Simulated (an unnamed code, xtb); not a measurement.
Final energies of C3H10Si (drawn as CC[SiH2]C), multiplicity 1 in kcal/mol relative to the start "positions of C2 and Si3 exchanged", each level at its own relaxed geometry (xtb for GFN2-xTB, else the unnamed code in def2-TZVP; the unnamed code runs restricted). A star marks a level that ends at another structure (bonds, symmetry or shape) than B3LYP (VWN5). A few starts can't show that the lowest structure is among them.

The structure taken as zero, at B3LYP (VWN5)/def2-TZVP:

```xyz
14

C      1.6828     0.5970    -0.8660
C     -0.7205    -0.8316     0.5507
Si     0.8613     0.1738     0.7725
C     -1.8342    -0.1258    -0.2365
H      2.6010     1.1655    -0.7019
H      1.0279     1.2007    -1.4983
H      1.9454    -0.3076    -1.4200
H      1.8137    -0.6003     1.6137
H      0.5415     1.4334     1.4987
H     -0.4595    -1.7782     0.0643
H     -1.0837    -1.1021     1.5480
H     -2.1291     0.8112     0.2424
H     -2.7281    -0.7498    -0.3124
H     -1.5188     0.1136    -1.2549
```
Charge 0, spin multiplicity 1. The starts are numbered as in the drawing, where H11 is on Si3 and C4 is the methyl carbon bound to Si; in the coordinates above, the exchange has changed which atoms are bonded.

```tsv
start	ends at B3LYP (VWN5) as	GFN2-xTB	PBE	B3LYP (VWN5)
H11 moved onto C4	complex of C2H6Si + CH4 (closest contact H···H 2.7 Å), C.CC[SiH] (C1)	41.8*	50.1	___
positions of C2 and Si3 exchanged	same bonds (C1)	0.0	0.0	0.0
```

Q: Estimate the withheld B3LYP (VWN5) energies.

A: 
- H11 moved onto C4, B3LYP (VWN5): 49.6

* H11 moved onto C4, GFN2-xTB: complex of C2H6Si + CH4 (closest contact H···H 2.8 Å), C.CC[SiH] (C1); against B3LYP (VWN5): sorted bond angles differing by up to 12°; C–C–Si–H torsions 66° against 31°.

H11 moved onto C4 at B3LYP (VWN5): Distances between the pieces and their soft modes are only loosely converged.
